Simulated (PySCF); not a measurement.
Intended: CH6SSi, singlet, geometry from GFN2-xTB, PySCF with DF-MP2/def2-SVP.

Here is a job for PySCF.
```python
from pyscf import gto, scf, mp

mol = gto.Mole()
mol.atom = '''
    Si    1.25763200   -0.04044095    0.56717073
    S    -0.36213454   -0.17289533   -0.82606669
    C    -1.74429769    0.34256861    0.24219707
    H     2.41274942   -0.43964260   -0.21216776
    H     1.32608695    1.33679131    1.04630265
    H     0.96707036   -0.93934134    1.68008322
    H    -1.84003876   -0.34714727    1.07506374
    H    -2.64078843    0.31416161   -0.36765619
    H    -1.57198880    1.35226519    0.60186874
'''
mol.basis = 'def2-svp'
mol.verbose = 4
mol.build()

mf = scf.RHF(mol)
mf = mf.density_fit(auxbasis='def2-universal-jkfit')
mf.kernel()

pt = mf.MP2(frozen=11)
pt.kernel()
print('E(MP2) = %.10f' % pt.e_tot)
```

What the program printed (banner, timings and long lists left out):

```
PySCF version 2.14.0

[INPUT] verbose = 4
[INPUT] num. atoms = 9
[INPUT] num. electrons = 42
[INPUT] charge = 0
[INPUT] spin (= nelec alpha-beta = 2S) = 0
[INPUT] symmetry False subgroup None
[INPUT] Mole.unit = angstrom
[INPUT] Symbol           X                Y                Z      unit          X                Y                Z       unit  Magmom
[INPUT]  1 Si     1.257632000000  -0.040440950000   0.567170730000 AA    2.376580045489  -0.076422319717   1.071797345570 Bohr   0.0
[INPUT]  2 S     -0.362134540000  -0.172895330000  -0.826066690000 AA   -0.684335100845  -0.326724821916  -1.561039804726 Bohr   0.0
[INPUT]  3 C     -1.744297690000   0.342568610000   0.242197070000 AA   -3.296244913811   0.647360851773   0.457686130472 Bohr   0.0
[INPUT]  4 H      2.412749420000  -0.439642600000  -0.212167760000 AA    4.559435611003  -0.830804106692  -0.400938958862 Bohr   0.0
[INPUT]  5 H      1.326086950000   1.336791310000   1.046302650000 AA    2.505941152860   2.526169461599   1.977225451907 Bohr   0.0
[INPUT]  6 H      0.967070360000  -0.939341340000   1.680083220000 AA    1.827498123585  -1.775097870082   3.174897152277 Bohr   0.0
[INPUT]  7 H     -1.840038760000  -0.347147270000   1.075063740000 AA   -3.477169314984  -0.656013265190   2.031576035051 Bohr   0.0
[INPUT]  8 H     -2.640788430000   0.314161610000  -0.367656190000 AA   -4.990366885620   0.593679401752  -0.694769507101 Bohr   0.0
[INPUT]  9 H     -1.571988800000   1.352265190000   0.601868740000 AA   -2.970628302884   2.555410856883   1.137367081537 Bohr   0.0

nuclear repulsion = 153.201031192431
number of shells = 40
number of NR pGTOs = 138
number of NR cGTOs = 80
basis = def2-svp
ecp = {}

******** <class 'pyscf.df.df_jk.DFRHF'> ********
method = DFRHF
initial guess = minao
damping factor = 0
level_shift factor = 0
DIIS = <class 'pyscf.scf.diis.CDIIS'>
diis_start_cycle = 1
diis_space = 8
diis_damp = 0
SCF conv_tol = 1e-09
SCF conv_tol_grad = None
SCF max_cycles = 50
direct_scf = False
Set gradient conv threshold to 3.16228e-05
Initial guess from minao.
******** <class 'pyscf.df.df.DF'> ********
auxbasis = def2-universal-jkfit
init E= -727.578166528689
  HOMO = -0.273152260461246  LUMO = 0.0777323711391458  gap/eV = 9.54806
cycle= 1 E= -727.543713241006  delta_E= 0.0345  |g|= 0.335  |ddm|= 2.65
  HOMO = -0.334516219615162  LUMO = 0.121967728487091  gap/eV = 12.42156
cycle= 2 E= -727.584391329619  delta_E= -0.0407  |g|= 0.133  |ddm|= 0.525
  HOMO = -0.350627830751808  LUMO = 0.141839479314241  gap/eV = 13.40072
cycle= 3 E= -727.589719911634  delta_E= -0.00533  |g|= 0.0347  |ddm|= 0.171
  HOMO = -0.349401018649221  LUMO = 0.14446051641773  gap/eV = 13.43866
cycle= 4 E= -727.590317631298  delta_E= -0.000598  |g|= 0.00693  |ddm|= 0.0627
  HOMO = -0.349249087936484  LUMO = 0.143515616656608  gap/eV = 13.40881
cycle= 5 E= -727.59034079072  delta_E= -2.32e-05  |g|= 0.00202  |ddm|= 0.0129
  HOMO = -0.349645270074562  LUMO = 0.143481584044854  gap/eV = 13.41867
cycle= 6 E= -727.590343738949  delta_E= -2.95e-06  |g|= 0.000581  |ddm|= 0.00508
  HOMO = -0.349657841070607  LUMO = 0.14350944043888  gap/eV = 13.41977
cycle= 7 E= -727.590344006062  delta_E= -2.67e-07  |g|= 0.000131  |ddm|= 0.00165
  HOMO = -0.349701187589432  LUMO = 0.143501224761812  gap/eV = 13.42072
cycle= 8 E= -727.590344019767  delta_E= -1.37e-08  |g|= 2.84e-05  |ddm|= 0.0004
  HOMO = -0.349693732723917  LUMO = 0.14350189967775  gap/eV = 13.42054
cycle= 9 E= -727.590344020329  delta_E= -5.62e-10  |g|= 6.96e-06  |ddm|= 7.41e-05
  HOMO = -0.349695728764579  LUMO = 0.14350126172376  gap/eV = 13.42057
Extra cycle  E= -727.59034402036  delta_E= -3.14e-11  |g|= 2.6e-06  |ddm|= 1.58e-05
converged SCF energy = -727.59034402036

******** <class 'pyscf.mp.dfmp2.DFRMP2'> ********
nocc = 21, nmo = 80
E(DFRMP2) = -727.99249831372  E_corr = -0.402154293359722
E(SCS-DFRMP2) = -727.999007034734  E_corr = -0.408663014373801
E_corr(same-spin) = -0.085294774220615
E_corr(oppo-spin) = -0.316859519139107
E(MP2) = -727.9924983137
```

Diagnose this run.

frozen was passed through mf.MP2(...) on a density-fitted mean field. The run ends without an error, but with the wrong result: -727.99250 Eh against -727.97053 Eh for the correct input (-13.79 kcal/mol). Signs: MP2 correlation energy -0.4022 Eh in place of -0.3802 Eh. Mend: mp.MP2(mf, frozen=11).
```diff
-pt = mf.MP2(frozen=11)
+pt = mp.MP2(mf, frozen=11)
 pt.kernel()
```
